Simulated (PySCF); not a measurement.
## Mayer bond orders and bond lengths

Compound: CH12SSi4.
Atom-mapped SMILES: `[CH3:1][S:2][Si@@H:3]([SiH3:4])[SiH2:5][SiH3:6]` (hydrogens: H7, H8, H9 on C1; H10 on Si3; H11, H12, H13 on Si4; H14, H15 on Si5; H16, H17, H18 on Si6)

Cartesian coordinates in Å at the GFN2-xTB level; atoms count from 1:
```xyz
18
CH12SSi4 angstrom
C     -2.6833    0.5835    0.6139
S     -1.5445   -0.2703    1.7427
Si    -0.0327   -0.8883    0.3034
Si    -1.0229   -2.2654   -1.2923
Si     1.1470    1.0261   -0.3409
Si     3.1728    1.4026    0.7220
H     -3.4842    0.9948    1.2199
H     -3.0883   -0.1257   -0.1033
H     -2.1597    1.3848    0.0990
H      0.7944   -1.6786    1.2247
H     -2.0989   -3.1358   -0.8113
H      0.0089   -3.1157   -1.8866
H     -1.5982   -1.4578   -2.3747
H      1.3320    0.9118   -1.8003
H      0.2782    2.2124   -0.2199
H      3.3224    0.5424    1.8974
H      3.3575    2.7844    1.1705
H      4.2909    1.1011   -0.1757
```

Bond orders from the PBE0/pcSseg-1 density (PySCF). The structure is a single GFN2-xTB conformer in the gas phase; no vibrational or solvent corrections. GFN2-xTB frequencies show an imaginary mode (33i cm⁻¹), so this geometry is no minimum at that level.

Q: How far do the computed orders between heavy atoms stray from the drawn ones?

A: The largest departure is 0.191, at Si3–Si5 (drawn single, 0.809). Drawn single, order below 0.88: Si3–Si4 (0.864) and Si3–Si5 (0.809).

Q: Set the Mayer orders of the bonds beside their lengths.

A: 
```json
{"bond": "C1–S2", "drawn as": "single", "length (Å)": "1.817", "Mayer order": "0.996"}
{"bond": "S2–Si3", "drawn as": "single", "length (Å)": "2.177", "Mayer order": "0.943"}
{"bond": "Si3–Si4", "drawn as": "single", "length (Å)": "2.329", "Mayer order": "0.864"}
{"bond": "Si3–Si5", "drawn as": "single", "length (Å)": "2.339", "Mayer order": "0.809"}
{"bond": "Si5–Si6", "drawn as": "single", "length (Å)": "2.318", "Mayer order": "0.883"}
{"bond": "C1–H7", "drawn as": "single", "length (Å)": "1.085", "Mayer order": "0.960"}
{"bond": "C1–H8", "drawn as": "single", "length (Å)": "1.087", "Mayer order": "0.943"}
{"bond": "C1–H9", "drawn as": "single", "length (Å)": "1.087", "Mayer order": "0.942"}
{"bond": "Si3–H10", "drawn as": "single", "length (Å)": "1.469", "Mayer order": "0.940"}
{"bond": "Si4–H11", "drawn as": "single", "length (Å)": "1.465", "Mayer order": "0.936"}
{"bond": "Si4–H12", "drawn as": "single", "length (Å)": "1.463", "Mayer order": "0.932"}
{"bond": "Si4–H13", "drawn as": "single", "length (Å)": "1.468", "Mayer order": "0.929"}
{"bond": "Si5–H14", "drawn as": "single", "length (Å)": "1.475", "Mayer order": "0.920"}
{"bond": "Si5–H15", "drawn as": "single", "length (Å)": "1.475", "Mayer order": "0.934"}
{"bond": "Si6–H16", "drawn as": "single", "length (Å)": "1.464", "Mayer order": "0.938"}
{"bond": "Si6–H17", "drawn as": "single", "length (Å)": "1.464", "Mayer order": "0.939"}
{"bond": "Si6–H18", "drawn as": "single", "length (Å)": "1.465", "Mayer order": "0.936"}
```

By pair of heavy elements: Si–Si: lowest Si3–Si5 (0.809, 2.339 Å), highest Si5–Si6 (0.883, 2.318 Å).

Q: Sum the orders of all bonds at each heavy atom with more than one neighbour and set the sums beside the valence in the SMILES.

A: C1 3.841 (drawn 4), S2 1.939 (drawn 2), Si3 3.556 (drawn 4), Si4 3.661 (drawn 4), Si5 3.546 (drawn 4), Si6 3.696 (drawn 4). Orders between atoms that aren't bonded are not in these sums.

The Mayer order sums products of elements of PS (density times overlap matrix) between the two atoms' basis functions, so it depends on the basis set.

The PBE0/pcSseg-1 NMR shielding run behind this (18 atoms in its input) needed 31 s of wall time on one thread of Arm Neoverse V1, with a peak memory of 0.9 GiB. The host was shared with other jobs, which can slow a run.
